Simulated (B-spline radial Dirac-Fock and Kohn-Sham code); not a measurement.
**Core and valence levels of Rn³⁰⁺**

System: Rn³⁰⁺, 1s2 2s2 2p6 3s2 3p6 3d10 4s2 4p6 4d10 4f10; nuclear rms radius 5.6915 fm (A = 222).

Method: relaxed Dirac-Fock hole states (ΔSCF) with Breit and QED corrections and a finite nucleus. Computed with a radial atomic solver. Electron correlation is not included. Energies are counted from the vacuum level.

All terms are in eV, carry their sign (relaxation lowers the binding energy) and add up to the binding energy; ⟨r⟩ is the mean radius of the orbital in the initial state.

```
subshell  −ε (Koopmans)  relaxation    Gaunt  retardation  self-energy  vacuum polarisation  binding energy  ⟨r⟩ (bohr)
      1s       100052.1      -80.39  -419.67        39.87      -261.20                59.34         99390.0       0.015
      2s        19161.1      -41.64   -49.65         3.76       -40.90                 8.86         19041.5       0.062
   2p1/2        18442.9      -46.82   -84.21         8.50        -2.38                 0.79         18318.8       0.051
   2p3/2        15686.9      -42.07   -55.30        12.64        -3.63                -0.27         15598.3       0.060
      3s         5484.3      -17.59    -9.93         0.75        -9.64                 2.06          5449.9       0.162
   3p1/2         5161.1      -18.85   -16.78         1.45        -0.82                 0.21          5126.3       0.153
   3p3/2         4527.6      -16.56   -10.74         2.56        -0.98                -0.08          4501.8       0.170
   3d3/2         4010.3      -19.55    -7.73         0.76         0.59                -0.09          3984.3       0.147
   3d5/2         3878.7      -18.75    -5.51         0.83         0.25                -0.08          3855.4       0.152
      4s         2014.0       -3.72    -2.65         0.23        -2.64                 0.57          2005.8       0.349
   4p1/2         1869.7       -3.84    -4.33         0.40        -0.22                 0.06          1861.8       0.348
   4p3/2         1699.0       -3.07    -2.68         0.69        -0.26                -0.02          1693.6       0.378
   4d3/2         1464.8       -3.30    -1.69         0.18         0.14                -0.02          1460.1       0.374
   4d5/2         1431.6       -3.04    -1.14         0.20         0.06                -0.02          1427.7       0.383
      4f         1132.1       -3.53    -0.19         0.02         0.10                -0.01          1128.4       0.369
```

For the deepest level, K (1s), the Breit terms make up -0.382 % of the binding energy, QED -0.203 % and orbital relaxation -0.081 %.

Spin-orbit splittings: 2p 2720.5 eV, 3p 624.5 eV, 3d 128.8 eV, 4p 168.2 eV, 4d 32.39 eV.

Going to the tabulated ground configuration of the next ion removes an electron from N6,7 (4f), computed at 1128.4 eV. NIST lists 1110 ± 60 eV as the ionisation energy of this species (theoretical), -18.44 eV from the computed value, within the stated uncertainty.
